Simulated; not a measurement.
Reactions of Al2H4S (`[AlH2][S][AlH2]`).

Isolated molecules relaxed with PBE0-D4/def2-TZVP; ΔE leaves out vibrations. CBS: MP2 limit from def2 TZ/QZ plus the TZ coupled-cluster correction, frozen cores. This one scheme is used for every species. Elements past krypton have def2 core potentials. For I, Se outer-core shells are correlated without core-valence functions, which leaves a few kJ/mol of doubt a bond. Scalar relativity is left out up to krypton. One conformer a species, not always the lowest. Close contacts that the SMILES don't draw, and that count in the energies: S···Al 2.54 Å in `[AlH2][O]CS`.

| reaction | CCSD(T)/CBS(def2) (kJ/mol) |
| --- | --- |
| `[AlH2][S][AlH2]` + `OCS` → `[AlH2][O]CS` + `[AlH2][SH]` | -40 |
| `[AlH2][S][AlH2]` + CH₃OH → `C[O][AlH2]` + `[AlH2][SH]` | ? |
| `[AlH2][S][AlH2]` + `C[SiH](O)F` → `C[SiH](F)[O][AlH2]` + `[AlH2][SH]` | -41 |
| `[AlH2][S][AlH2]` + `C[SeH]` → `C[Se][AlH2]` + `[AlH2][SH]` | 0 |
| `[AlH2][S][AlH2]` + `C=C[SiH3]` → `C=C[SiH2][AlH2]` + `[AlH2][SH]` | 127 |
| `[AlH2][S][AlH2]` + `N=C=CO` → `N=C=C[O][AlH2]` + `[AlH2][SH]` | -19 |
| `[AlH2][S][AlH2]` + `CCCI` → `[AlH2][I]` + `CCC[S][AlH2]` | ? |
| `[AlH2][S][AlH2]` + `CCO` → `CC[O][AlH2]` + `[AlH2][SH]` | -14 |
| `[AlH2][S][AlH2]` + `OC=S` → `[AlH2][O]C=S` + `[AlH2][SH]` | -14 |
| `[AlH2][S][AlH2]` + `BS` → `B[S][AlH2]` + `[AlH2][SH]` | ? |

Task: Fill in the missing values. (Best estimate.)

Result: the program gave: `[AlH2][S][AlH2]` + CH₃OH → `C[O][AlH2]` + `[AlH2][SH]`: -12.6 kJ/mol; `[AlH2][S][AlH2]` + `CCCI` → `[AlH2][I]` + `CCC[S][AlH2]`: -15.5 kJ/mol; `[AlH2][S][AlH2]` + `BS` → `B[S][AlH2]` + `[AlH2][SH]`: +20.7 kJ/mol.

Largest T1 diagnostic: 0.018, for `[AlH2][O]C=S`.

Wall times of runs on species here (4 to 14 atoms): PBE0-D4/def2-TZVP relaxation (23 runs), 3.3 s to 2.1 min each; PBE0-D4/def2-TZVP vibrational analysis (20 runs), 4.3 s to 3.9 min each. They ran on 2 to 4 threads of various AMD EPYC, Arm Neoverse and Intel Xeon processors (where recorded). Some hosts were shared with other jobs. The program was a development build.
